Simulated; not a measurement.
The ytterbium ion Yb4+, 66 electrons, occupied as [Kr] 4d10 4f14 5s2 5p4 (not the ground configuration). Calculated with a radial shooting solver on a logarithmic mesh with Libxc functionals: scalar-relativistic Kohn-Sham, PBE, spin-unpolarised, spherical densities, point nucleus.

X-ray form factor f0, the Fourier transform of the density (f0(0) = 66):

| sin(theta)/lambda (1/angstrom) | f0 (electrons) |
|---|---|
| 0.05 | 65.477 |
| 0.1 | 63.973 |
| 0.15 | 61.668 |
| 0.2 | 58.806 |
| 0.25 | 55.637 |
| 0.3 | 52.376 |
| 0.4 | 46.137 |
| 0.5 | 40.670 |
| 0.6 | 36.017 |
| 0.8 | 28.680 |
| 1 | 23.429 |
| 1.25 | 19.146 |
| 1.5 | 16.500 |
| 2 | 13.003 |

The calculation behind this took 0.21 s of wall time on one thread (processor not recorded).
